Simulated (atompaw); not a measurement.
Mn PAW (atompaw): all-electron and pseudo phase curves

| Item | Value |
| --- | --- |
| Element | manganese (Mn) |
| Generator | atompaw 4.2.0.5 |
| Type | PAW |
| Functional | PBE |
| Relativity | scalar-relativistic |
| Frozen core | [Ar] |
| Valence charge | 7 |
| Reference configuration | 3d5 4s2 4p0 |
| Partial waves | 4s (bound): rc 3.00 bohr; 4s channel at 2.7 Ry: rc 3.00 bohr; 4p (bound, empty): rc 3.00 bohr; 4p channel at 2.1 Ry: rc 3.00 bohr; 3d (bound): rc 1.85 bohr; 3d channel at 4.55 Ry: rc 1.85 bohr |
| Local potential | ultrasoft scheme with l = 3 at 0 Ry, radius 2.68 bohr |
| Core correction | smooth core density matched at 1.75 bohr |
| Augmentation charge | sinc compensation charge, radius 2.60 bohr; PAW radius 3.00 bohr; waves and projectors: custom rrkj gramschmidtortho |

The phase is arctan(r·u′/u) with u = r·R(r), unwrapped; energies in Ry, scanned from -2 to 5 Ry. A pole is an energy at which the radial function vanishes at the test radius. The pseudo phase is shifted by a multiple of π to meet the all-electron one at the reference energy, and phase errors are pseudo minus all-electron; the curves can meet again beyond the range given. Levels narrower than the energy grid can be missing from the lists of poles.

```
channel  radius (bohr)  reference energy (Ry)  poles, all-electron  poles, pseudo  unbroken range about the reference energy with phases within 0.05 rad  phase error 1 Ry above the reference energy (rad)
      s           3.00                  -0.38                 0.76           0.75                                                              below 4.8                                             -0.001
      p           3.00                  -0.10                 1.56           1.56                                                              below 3.6                                             -0.001
      d           3.00                  -0.50          -0.42, 3.00    -0.42, 3.08                                                              below 0.4                                             +0.055
```

Phases in the s channel:

| E (Ry) | all-electron | pseudo |
| --- | --- | --- |
| -2.00 | 1.273 | 1.272 |
| -1.52 | 1.192 | 1.191 |
| -1.04 | 0.999 | 0.998 |
| -0.56 | 0.163 | 0.163 |
| -0.08 | -1.168 | -1.169 |
| 0.40 | -1.475 | -1.476 |
| 0.88 | -1.595 | -1.596 |
| 1.36 | -1.676 | -1.677 |
| 1.84 | -1.756 | -1.758 |
| 2.32 | -1.872 | -1.873 |
| 2.80 | -2.123 | -2.123 |
| 3.28 | -3.014 | -3.036 |
| 3.76 | -4.117 | -4.154 |
| 4.24 | -4.426 | -4.461 |
| 4.72 | -4.546 | -4.593 |

Cost: the atompaw run behind this needed 9.8 s (wall time) on one thread (processor not recorded).
